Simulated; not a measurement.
The numbers below are computed, except where a source is named.
Excited configurations of Th3+: one electron is placed in a higher orbital outside [Rn]. The ground configuration is [Rn] 5f1. Code: a radial shooting solver on a logarithmic mesh with Libxc functionals. Model: scalar-relativistic Kohn-Sham, SCAN, spin-polarised, spherical densities, finite nucleus; open shells are filled with parallel spins first (spin-orbit coupling, left out, can overturn this in heavy ions); meta-GGA in the generalised Kohn-Sham scheme; Fermi nuclear charge, rms radius 5.7848 fm. Excitation = E - E(ground); binding = E(ion) - E, where the ion is the core of charge +4; n* = 4/sqrt(2 binding) in atomic units, and the quantum defect is n - n*.

| outer orbital | excitation (eV) | binding (eV) | n* | quantum defect | eigenvalue (eV) | <r> (bohr) |
|---|---|---|---|---|---|---|
| 6d | 2.009 | 26.837 | 2.848 | 3.152 | -22.938 | 2.565 |
| 6f | 16.030 | 12.816 | 4.121 | 1.879 | -10.987 | 4.906 |
| 7p | 8.930 | 19.916 | 3.306 | 3.694 | -17.890 | 4.050 |
| 7d | 14.992 | 13.854 | 3.964 | 3.036 | -12.250 | 5.386 |
| 7f | 20.495 | 8.351 | 5.106 | 1.894 | -7.352 | 8.395 |

The Delta-SCF ionisation energy is 28.846 eV (NIST Atomic Spectra Database: 28.65 eV, measured). Self-interaction in the functional shifts the binding energies and quantum defects, so they are the method's values and not measured ones. Open shells are spherical and high-spin; term and fine-structure splittings are not resolved. Spin-orbit splitting is averaged out at the scalar-relativistic level.

Run times: 7 timed runs behind this took 0.28 to 0.35 s of wall time each (median 0.32 s), on one thread (processor not recorded).
